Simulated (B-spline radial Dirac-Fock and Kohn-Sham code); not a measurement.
## Form factor and incoherent scattering function of Re

System: the free rhenium atom in the configuration 1s2 2s2 2p6 3s2 3p6 3d10 4s2 4p6 4d10 4f14 5s2 5p6 5d4 6s2 6p1 (an excited configuration).

Input of the calculation (task.json; shells as n, l, electrons):

```json
{"items": [{
  "Z": 75,
  "q": 0,
  "cfg": [[1, 0, 2], [2, 0, 2], [2, 1, 6], [3, 0, 2], [3, 1, 6], [3, 2, 10], [4, 0, 2], [4, 1, 6], [4, 2, 10], [4, 3, 14], [5, 0, 2], [5, 1, 6], [5, 2, 4], [6, 0, 2], [6, 1, 1]],
  "A": 187,
  "rrms": 5.3698,
  "do": ["scatter"],
  "s": [0.0, 0.09, 0.11, 0.13, 0.16, 0.19, 0.23, 0.27, 0.32, 0.38, 0.46, 0.55, 0.65, 0.78, 0.93, 1.11, 1.32, 1.58, 1.88, 2.24, 2.68, 3.2, 3.81],
  "pz": [0, 0.1, 0.2, 0.3, 0.4, 0.5, 0.6, 0.8, 1.0, 1.2, 1.4, 1.6, 1.8, 2.0, 2.5, 3.0, 4.0, 5.0, 7.0, 10.0, 15.0, 20.0, 30.0, 40.0, 60.0, 100.0],
  "hv_scatter": [5000, 8047.8, 10000, 20000, 30000, 100000, 200000, 1000000]
}]}
```

Launch: `python xray_run.py task.json out`

Calculated with an atomic code on a B-spline grid, using Dirac-Fock densities. f₀ is the Fourier transform of the spherical electron density, S the Waller-Hartree incoherent function, and s = sin θ/λ.

```tsv
s (Å⁻¹)	f₀	S
0	75.000	0.000
0.09	71.152	4.236
0.11	69.733	5.455
0.13	68.273	6.604
0.16	66.072	8.220
0.19	63.896	9.755
0.23	61.056	11.742
0.27	58.293	13.667
0.32	54.962	15.967
0.38	51.179	18.576
0.46	46.561	21.837
0.55	41.970	25.168
0.65	37.546	28.390
0.78	32.657	31.965
0.93	27.996	35.565
1.11	23.605	39.403
1.32	19.928	43.376
1.58	16.978	47.703
1.88	14.776	51.873
2.24	12.709	55.699
2.68	10.399	59.055
3.2	8.106	61.918
3.81	6.308	64.420
```

f₀ starts at the number of electrons, 75, and has fallen to half at s ≈ 0.65 Å⁻¹. The sum of ⟨r²⟩ over the electrons is 81.27 bohr². It fixes the forward electron scattering factor, f_e(0) = (a₀/3)Σ⟨r²⟩ = 14.335 Å.
